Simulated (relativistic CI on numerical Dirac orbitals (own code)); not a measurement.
# Bh XXXIV: computed level list

Calculated at this level of theory: Dirac-Coulomb-Breit CI, separate exchange-only KLI orbitals for each configuration, model QED, unscaled Slater integrals (own radial code, finite nucleus).

Configurations in the expansion (outside the closed core [Kr] 4d10 4f14): 5s2 5p6 5d6, 5s2 5p6 5d5 5f, 5s2 5p5 5d7, 5s2 5p4 5d8, 5s2 5p6 5d5 6s, 5s2 5p6 5d5 5g, 5s 5p6 5d7, 5s2 5p6 5d4 5f 6s, 5s2 5p6 5d5 6p, 5s2 5p6 5d4 6s2, 5p6 5d8, 5s2 5p6 5d5 6d, 5s2 5p6 5d5 7s, 5s 5p6 5d6 6s, 5s 5p6 5d5 6s2, 5p6 5d7 6s. Levels of other configurations are missing.

The lowest level is 5s2 5p6 5d6 3F_4, with 42 % of that term; Hund's rules for 5s2 5p6 5d6 give 5D with J = 4, of which the calculation keeps J, while another term leads.

```
No.  Configuration  Term  J  E (cm⁻¹)   %     Next component (%)  Landé g
  1    5s2 5p6 5d6    3F  4         0  42                  27 5D    1.234
  2    5s2 5p6 5d6    3P  2     16744  38                  22 3D    1.252
  3    5s2 5p6 5d6    3P  0     61023  57                  31 1S         
  4    5s2 5p6 5d6    5D  3    212334  58                  27 3F    1.334
  5    5s2 5p6 5d6    5D  4    216587  46                  22 3H    1.189
  6    5s2 5p6 5d6    5D  1    222769  44                  32 3P    1.252
  7    5s2 5p6 5d6    3G  5    239132  62                  38 3H    1.134
  8    5s2 5p6 5d6    3H  6    242304  65                  35 1I    1.105
  9    5s2 5p6 5d6    3F  2    251676  47                  24 3P    1.001
 10    5s2 5p6 5d6    3D  3    256484  33                  25 3G    1.073
 11    5s2 5p6 5d6    3P  0    274253  60                  34 1S         
 12    5s2 5p6 5d6    3P  1    287077  70                  24 3D    1.253
 13    5s2 5p6 5d6    3D  2    290846  28                  25 1D    1.123
 14    5s2 5p6 5d6    1G  4    291523  47                  24 3F    1.056
 15    5s2 5p6 5d6    3F  3    293687  57                  38 1F    1.062
 16    5s2 5p6 5d6    5D  2    439130  65                  23 3P    1.434
 17    5s2 5p6 5d6    5D  0    444816  65                  33 1S         
 18    5s2 5p6 5d6    3H  4    457387  42                  35 3F    1.107
 19    5s2 5p6 5d6    5D  3    461921  34                  20 3D    1.205
 20    5s2 5p6 5d6    3H  5    470192  62                  38 3G    1.093
 21    5s2 5p6 5d6    1I  6    481823  65                  35 3H    1.055
 22    5s2 5p6 5d6    3F  3    482961  43                  36 3G    0.989
 23    5s2 5p6 5d6    3D  1    484069  51                  39 3P    0.985
 24    5s2 5p6 5d6    1G  4    494834  48                  36 3G    1.047
 25    5s2 5p6 5d6    3F  2    495362  35                  31 3P    1.055
 26    5s2 5p6 5d6    3F  2    522732  65                  21 3P    0.899
 27    5s2 5p6 5d6    3F  4    536791  61                  34 1G    1.158
 28    5s2 5p6 5d6    1D  2    574188  75                  11 3P    1.036
 29    5s2 5p6 5d6    1S  0    615850  78                  20 3P         
 30    5s2 5p6 5d6    3P  1    683834  59                  41 5D    1.498
 31    5s2 5p6 5d6    1G  4    718457  35                  24 3F    1.035
 32    5s2 5p6 5d6    3P  2    729049  29                  26 1D    1.175
 33    5s2 5p6 5d6    3F  3    734784  36                  24 1F    1.069
 34    5s2 5p6 5d6    3P  0    945050  62                  23 1S         
 35    5p5 5d7(4F)   5G°  6   1408940  61                 32 3H°    1.261
 36    5p5 5d7(2G)   3G°  5   1424174  42                 34 5F°    1.232
 37    5p5 5d7(2P)   3D°  3   1427836  47                 16 3F°    1.226
 38    5p5 5d7(2D)   3P°  0   1429827  58                 34 1S°         
 39    5p5 5d7(2D)   3F°  4   1445526  15  12 5s2 5p6 5d5 5f 3F°    1.160
 40    5p5 5d7(2P)   3P°  2   1450996  27                 21 3D°    1.280
 41     5d5(2D) 5f   3F°  3   1459005  14                 13 3G°    1.145
 42    5p5 5d7(2D)   3F°  4   1471981  39                 18 5D°    1.203
 43     5d5(4P) 5f   5D°  1   1472730  17                 17 3D°    1.165
 44     5d5(2F) 5f   3F°  2   1476683  19                 12 3D°    1.069
 45    5p5 5d7(2D)   3P°  2   1486621  25                 21 1D°    1.167
```

Energies count from the lowest computed level; ° marks odd parity. Percentages are summed over parent terms; the parents shown are those of the largest component, closed shells are left out there.

The mean weight of the leading LS term, summed over parents, in these 45 levels is 47 %, and that of the leading jj configuration (from the same eigenvectors) 93 %, so jj coupling describes them better and the LS labels are nominal.

At this charge energies of transitions that change n are usually good to better than 1 %, and those within a shell (Δn = 0) to a few per cent. Terms inside the open d or f shell come out 10 to 20 % too wide with unscaled integrals.

LS names give the leading component of a level, which can be under half, so a name can repeat, a term be missing and a line seem to break the LS rules.

Cost: the calculation behind this needed 2.2 s (wall time) on one thread (processor not recorded).
